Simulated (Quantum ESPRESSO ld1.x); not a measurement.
Problem. Species: Cm IV. Configuration: [Rn] 5f7. All-electron calculation, Dirac Kohn-Sham, revPBE, spin-unpolarised, spherical densities, point nucleus; open shells are shared between the two j in proportion to 2j + 1. Program: ld1.x of Quantum ESPRESSO 7.5. Some entries of the table are withheld. Estimate them.

| orbital | occ. | eigenvalue (hartree) | <r> (bohr) |
|---|---|---|---|
| 1s1/2 | 2 | -4728.52 | 0.01278 |
| 2s1/2 | 2 | -898.401 | 0.05281 |
| 2p1/2 | 2 | -867.071 | 0.04253 |
| 2p3/2 | 4 | -692.717 | 0.05334 |
| 3s1/2 | 2 | -230.602 | 0.1378 |
| 3p1/2 | 2 | -216.443 | 0.1292 |
| 3p3/2 | 4 | -175.812 | 0.1486 |
| 3d3/2 | 4 | -153.941 | 0.1278 |
| 3d5/2 | 6 | -145.913 | 0.1334 |
| 4s1/2 | 2 | -60.9568 | 0.2984 |
| 4p1/2 | 2 | (1) | 0.2961 |
| 4p3/2 | 4 | (2) | 0.3337 |
| 4d3/2 | 4 | -33.6036 | (3) |
| 4d5/2 | 6 | -31.6458 | (4) |
| 4f5/2 | 6 | -18.3633 | 0.3250 |
| 4f7/2 | 8 | -17.8347 | 0.3303 |
| 5s1/2 | 2 | -14.5587 | 0.6136 |
| 5p1/2 | 2 | -11.9814 | 0.6353 |
| 5p3/2 | 4 | -9.28967 | 0.7149 |
| 5d3/2 | 4 | -5.54177 | (5) |
| 5d5/2 | 6 | -5.14021 | (6) |
| 6s1/2 | 2 | -2.92625 | 1.343 |
| 6p1/2 | 2 | (7) | 1.488 |
| 6p3/2 | 4 | (8) | 1.716 |
| 5f5/2 | 3 | -1.14600 | (9) |
| 5f7/2 | 4 | -1.09369 | (10) |

Solution. 
(1) 4p1/2 eigenvalue (hartree): -54.5122
(2) 4p3/2 eigenvalue (hartree): -43.6922
(3) 4d3/2 <r> (bohr): 0.3287
(4) 4d5/2 <r> (bohr): 0.3397
(5) 5d3/2 <r> (bohr): 0.7897
(6) 5d5/2 <r> (bohr): 0.8173
(7) 6p1/2 eigenvalue (hartree): -2.16073
(8) 6p3/2 eigenvalue (hartree): -1.71254
(9) 5f5/2 <r> (bohr): 1.186
(10) 5f7/2 <r> (bohr): 1.219

Run time: the calculation behind this took 1.9 s (wall time) on one thread (processor not recorded).
